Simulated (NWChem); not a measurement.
Molecule: CH8AlN; SMILES of its parts N.[CH3][AlH2]

```xyz
11

Al    -0.7072     0.1313     0.0000
H     -1.5051    -0.1598     1.3678
H     -1.5051    -0.1598    -1.3678
C      0.6351     1.5975     0.0000
H      1.2862     1.5869     0.8856
H      0.1374     2.5773     0.0000
H      1.2862     1.5869    -0.8856
N      0.5063    -1.5805     0.0000
H      1.1065    -1.6196    -0.8242
H     -0.0729    -2.4205     0.0000
H      1.1065    -1.6196     0.8242
```
Atoms are numbered in this order, from 1.

All runs: NWChem. All runs use the structure optimised with B3LYP/6-31G* (spherical d). Hybrids' shares of exact exchange are those that their runs print; pure functionals count as 0. The functionals differ in more than this share.

```
row               share of exact exchange  orbital gap (eV)
----------------  -----------------------  ----------------
PBE/def2-TZVP                        0.00              4.81
revPBE/def2-TZVP                     0.00              4.83
TPSSh/def2-TZVP                      0.10              5.99
B3LYP/def2-TZVP                      0.20              6.33
PBE0/def2-TZVP                       0.25          withheld
```

Q: Fit a straight line of the last column on the one before it, predict the withheld value, and compare with the run.

A: 
1. Means of the 4 shown rows: x = 0.075, y = 5.490. Slope Σ(x − x̄)(y − ȳ)/Σ(x − x̄)² = 0.2180/0.02750 = 7.927; intercept 4.895.
2. The shown rows scatter about the line by 0.177 (root mean square); the largest residual is +0.30, at TPSSh/def2-TZVP.
3. At x = 0.25 (PBE0/def2-TZVP; beyond the shown range) the line gives 6.88.
4. The run gives 6.90, +0.02 from the line, 0.1 times the scatter.
